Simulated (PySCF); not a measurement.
## Magnetisability: `CO/C=C\C(F)(F)F`, C$_{4}$H$_{5}$F$_{3}$O

Geometry:
```tsv
atom	x (Å)	y (Å)	z (Å)
C1	2.227	-0.450	0.095
O2	0.814	-0.464	0.099
C3	0.201	0.705	-0.089
C4	-1.127	0.829	-0.132
C5	-2.036	-0.344	0.015
F6	-1.830	-1.042	1.146
F7	-1.924	-1.232	-0.992
F8	-3.326	0.032	0.037
H9	2.539	-1.463	0.339
H10	2.619	0.243	0.844
H11	2.614	-0.177	-0.892
H12	0.828	1.584	-0.205
H13	-1.603	1.779	-0.282
```

Method used: PySCF 2.14.0, GIAO PBE/6-311G** magnetisability, rotational g tensor and spin-rotation constants, non-relativistic, gas phase. Geometry: GFN2-xTB.

Problem. How diamagnetic is it, and how anisotropic?

Solution. Isotropic -973 × 10⁻³⁰ J/T², or -58.6 × 10⁻⁶ cm³/mol; principal values -1031, -999, -890 × 10⁻³⁰ J/T², anisotropy 127 × 10⁻³⁰ J/T² (root of half the summed squared differences of the principal values). The susceptibility is in cgs units.

Problem. Split it along the inertial axes a, b, c into diamagnetic and paramagnetic parts about the centre of mass, with the quadrupole moment.

Solution. 
| axis | χ (10⁻⁶ cm³/mol) | diamagnetic (10⁻⁶ cm³/mol) | paramagnetic (10⁻⁶ cm³/mol) | summed x² of all electrons (Å²) | quadrupole Θ (D Å) |
| --- | --- | --- | --- | --- | --- |
| a | -62.0 | -331.6 | 269.6 | 216.5 | +7.94 |
| b | -53.6 | -1054.8 | 1001.1 | 46.1 | -0.65 |
| c | -60.2 | -1114.2 | 1054.1 | 32.1 | -7.30 |

Anisotropies 2χaa − χbb − χcc = -10.2 and 2χbb − χaa − χcc = +14.9 × 10⁻⁶ cm³/mol. Θ is traceless in Buckingham's convention.

Problem. And the rotational g tensor?

Solution. 
| axis | rotational constant (GHz) | g | nuclear part | electronic part |
| --- | --- | --- | --- | --- |
| a | 4.5205 | -0.0348 | 0.5378 | -0.5725 |
| b | 1.1779 | -0.0109 | 0.5431 | -0.5540 |
| c | 1.1233 | -0.0049 | 0.5514 | -0.5563 |

Asymmetric top; isotopes 12C, 19F, 1H, 16O; no vibrational averaging.

Timing: the PySCF run behind this (13 atoms in its input) took 33 s of wall time on one thread of Arm Neoverse V1, with a peak memory of 0.57 GiB. The host was shared with other jobs.
